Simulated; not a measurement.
Task: Charge is removed step by step from the 4d5/2 level of the antimony ion Sb3+, starting from [Kr] 4d(3/2: 4, 5/2: 6) 5s2. Method: Dirac Kohn-Sham, PBE, spin-unpolarised, spherical densities, point nucleus; computed with a radial shooting solver on a logarithmic mesh with Libxc functionals. At the starting occupation the eigenvalue is -62.250 eV. Estimate the energy to remove one whole electron from this level, the eigenvalue at the end, and how far E(n) bends from a straight line.

Result: Delta-SCF 71.538 eV; final eigenvalue -81.020 eV; the deviation from the straight line is -2.347 eV at 0.5 electron removed, the largest on the grid computed. Slater's transition state (half an electron removed) gives 71.490 eV. Integrating minus the eigenvalue over the occupation (Janak's theorem) gives 71.538 eV. The mean slope of the eigenvalue, de/dn, is 18.8 eV per electron.

Timing: 11 timed runs behind this took 0.13 to 0.14 s of wall time each (median 0.14 s), on one thread (processor not recorded).
